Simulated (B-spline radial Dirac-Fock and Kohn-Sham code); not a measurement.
The computed values come from a radial finite-basis atomic code: independent-particle rates on relativistic LDA orbitals of the hole state (multipoles up to L = 3, Coulomb Auger matrix elements, transition energies from Dirac-Fock). Free neutral atoms.

Q: Order these holes by natural width, smallest first.
A. Hg M5 (3d5/2)
B. Mc M5 (3d5/2)
C. Fm K (1s)
D. Dy L2 (2p1/2)
E. Ba M4 (3d3/2)

A: E (0.706 eV), A (2.47 eV), D (4.05 eV), B (6.78 eV), C (129 eV).
